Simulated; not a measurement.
Reactions of ClFGeH$_{4}$OSi, SMILES `F[SiH2][O][GeH2][Cl]`.

Program: an electronic-structure code. Geometries: PBE0-D4/def2-TZVP. ΔE: electronic, gas phase. CCSD(T)/CBS adds triple-zeta CCSD(T) − MP2 to the extrapolated MP2 energy (def2 sets, frozen cores). This one scheme is used for every species. For Ge outer-core shells are correlated without core-valence functions, which leaves a few kJ/mol of doubt a bond. Scalar relativity is left out up to krypton. Each species was taken in one conformer, which may not be the lowest.

Task: Order these by ΔE at CCSD(T)/CBS, lowest first. (An estimate is asked.)
A. `F[SiH2][O][GeH2][Cl]` + `N[Si](F)(F)Cl` → `F[Si](F)(Cl)[NH][GeH2][Cl]` + `O[SiH2]F`
B. `F[SiH2][O][GeH2][Cl]` + H–F → `[F][GeH2][Cl]` + `O[SiH2]F`
C. `F[SiH2][O][GeH2][Cl]` + `OC(F)(F)F` → `FC(F)(F)[O][GeH2][Cl]` + `O[SiH2]F`
D. `F[SiH2][O][GeH2][Cl]` + BH₃ → `[BH2][GeH2][O][SiH2]F` + HCl
E. `F[SiH2][O][GeH2][Cl]` + HCl → `Cl[SiH2][O][GeH2][Cl]` + H–F

Result: B (-0.07 eV), C (+0.14 eV), A (+0.25 eV), E (+0.43 eV), D (+0.91 eV).

Largest T1 diagnostic: 0.012, for `[BH2][GeH2][O][SiH2]F`.

Wall-clock times of runs on species here: PBE0-D4/def2-TZVP vibrational analysis (7 runs), 1.2 s to 2.7 min each. They ran on 2 to 4 threads (processor not recorded). Development build of the program.
